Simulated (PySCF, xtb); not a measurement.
CH₈FNSi₂, SMILES [SiH2](N)C[SiH2]F. The values are those of a single conformer.

Harmonic wavenumbers (cm⁻¹) from GFN2-xTB (xtb 6.7.1) at its own minimum, in rising order: 44, 55, 110, 192, 201, 222, 461, 476, 518, 575, 594, 680, 708, 719, 735, 774, 786, 804, 835, 850, 899, 1009, 1133, 1450, 1524, 2162, 2260, 2310, 2332, 2970, 2984, 3474, 3510.

What does PBE0-D3(BJ)/def2-SVP (PySCF 2.14.0) give at its own minimum? (Estimate from the structure and the level; the computed values follow.)

32, 56, 107, 169, 242, 277, 419, 466, 540, 647, 703, 741, 773, 807, 841, 858, 866, 909, 952, 958, 981, 1009, 1073, 1377, 1548, 2177, 2223, 2250, 2256, 3067, 3139, 3603, 3700. Paired by order, the mean absolute difference is 67 cm⁻¹ and the zero-point energies are 54.8 and 56.8 kcal/mol.
